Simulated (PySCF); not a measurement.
Two species compared at the same levels of theory.

First species: C8H11NO.
SMILES: `CN(C(=O)/C=C(/C#C)C)C`

Second species: C6H10O3S.
Numbering: `[CH3:1][C@@H:2]1[C@H:3]2[CH2:4][C@:5]1([S:6](=[O:7])(=[O:8])[OH:9])[CH2:10]2` (hydrogens: H11, H12, H13 on C1; H14 on C2; H15 on C3; H16, H17 on C4; H18 on O9; H19, H20 on C10)

Levels: PBE0/pcSseg-1 for dipole moment, HOMO energy, LUMO energy and HOMO–LUMO gap; GFN2-xTB for rotational constant A and rotational constant C. Geometries: GFN2-xTB. Each species is one conformer at its optimised geometry, gas phase, non-relativistic unless stated. Electronic properties by PySCF.

The conformers computed, where there is a choice (atom-mapped SMILES and torsion angles):
- `[CH:1]#[C:2]/[C:3]([CH3:4])=[CH:5]/[C:6](=[O:7])[N:8]([CH3:9])[CH3:10]`: C3–C5–C6–O7 38°, C5–C6–N8–C9 7°
- `[CH3:1][C@@H:2]1[C@H:3]2[CH2:4][C@:5]1([S:6](=[O:7])(=[O:8])[OH:9])[CH2:10]2`: C4–C5–S6–O7 -66°, H–O9–S6–C5 113°

```csv
property,column X,column Y
dipole moment,4.36 D,3.47 D
HOMO energy,-8.53 eV,-6.94 eV
LUMO energy,0.78 eV,-1.40 eV
HOMO–LUMO gap,9.31 eV,5.54 eV
rotational constant A,1.947 GHz,2.714 GHz
rotational constant C,0.898 GHz,0.605 GHz
```

(1) Which column belongs to which species?

(2) How does each property change from the first species to the second?

Results:

(1) Column X is the second species and column Y the first. The first has 21 atoms and 74 electrons, the second 20 and 86.

(2) dipole moment +0.89 D; HOMO energy -1.59 eV; LUMO energy +2.18 eV; HOMO–LUMO gap +3.77 eV; rotational constant A -0.767 GHz; rotational constant C +0.293 GHz.

On the first: A dipole of 3.47 D is allowed in C1, and pure rotational transitions are dipole-allowed. The dipole matches unit charges of opposite sign 0.72 Å apart (1 e·Å = 4.8032 D).

On the second: The dipole matches unit charges of opposite sign 0.91 Å apart (1 e·Å = 4.8032 D). A dipole of 4.36 D is allowed in C1, and pure rotational transitions are dipole-allowed.

Timing: of two timed runs behind this (PBE0/pcSseg-1 NMR shielding; inputs of 20 to 21 atoms), the shorter needed 50 s of wall time and the longer 70 s, on one thread (processor not recorded).
